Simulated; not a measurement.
An input meant for Ta(NH)F3 (TaNF₃H) (charge 0, singlet; atoms displaced at random, 0.03 Å in each coordinate).

```yaml
crystal:
  periodic: [false, false, false]
  atoms:
    - {symbol: Ta, position_ang: [-0.001863, 0.000385, -0.500993]}
    - {symbol: N, position_ang: [0.019815, -0.008703, 1.327521]}
    - {symbol: H, position_ang: [0.044045, 0.036470, 2.253115]}
    - {symbol: F, position_ang: [1.803306, -0.046206, -1.019097]}
    - {symbol: F, position_ang: [-0.946017, 1.558138, -1.009081]}
    - {symbol: F, position_ang: [-0.845560, -1.521785, -1.036295]}
basis:
  gaussian: {orbitals: def2-TZVPP}
hamiltonian: {xc: {name: PBEsol}}
scf: {max_iter: 3}
output: {forces: true}
```

```sh
$ dft run in.yaml --threads 2 --pin off --events-out ev --progress --plain --max-ram 4352MiB
```

It prints (some lines left out):

```
Error: invalid value for `basis.gaussian`: such a run doesn't read scf.max_iter; remove what it names
```

(1) What is wrong with this run?

## Answers

(1) The input holds a key that doesn't belong there. The program refused the input.

The calculation behind this (6 atoms in its input) lasted 0.05 s of wall time on 2 threads of Arm Neoverse V1. The host was shared, so the time is rough. The program was a development build.
